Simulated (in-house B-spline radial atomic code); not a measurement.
Whole-atom quantities along the 39-electron series, configuration [Kr] 4d3. Computed with a radial B-spline atomic code at the basis-set limit: non-relativistic Hartree-Fock, average of the configuration, point nuclei.

This level leaves out relativity, spin-orbit splitting included, which matters for heavy ions.

| ion | Z | E/Z² (Eh) | Σ<r²> (bohr²) | n(0)/Z³ (bohr⁻³) | Lamb diamagnetic shielding (ppm) | repulsion over attraction |
| --- | --- | --- | --- | --- | --- | --- |
| Lr64+ | 103 | -2.8405 | 1.3394 | 0.72511 | 11236 | 0.075608 |
| Rf65+ | 104 | -2.845 | 1.3077 | 0.72533 | 11354.8 | 0.074939 |
| Db66+ | 105 | -2.8494 | 1.2771 | 0.72554 | 11473.5 | 0.074282 |
| Sg67+ | 106 | -2.8537 | 1.2476 | 0.72575 | 11592.2 | 0.073635 |
| Bh68+ | 107 | -2.8579 | 1.2191 | 0.72595 | 11711 | 0.073 |
| Hs69+ | 108 | -2.8621 | 1.1916 | 0.72616 | 11829.7 | 0.072376 |
| Mt70+ | 109 | -2.8662 | 1.165 | 0.72635 | 11948.4 | 0.071762 |
| Ds71+ | 110 | -2.8702 | 1.1393 | 0.72655 | 12067.2 | 0.071157 |

With what power of Z does the column «Σ<r²> (bohr²)» change over this range?

A fit of the logarithm of its size against log Z from Z = 103 to 110 has slope -2.46. Unscreened non-relativistic hydrogenic orbitals would give -2.

Timing: 8 timed runs behind this needed 0.04 to 0.07 s of wall time each (median 0.07 s), on one thread (processor not recorded).
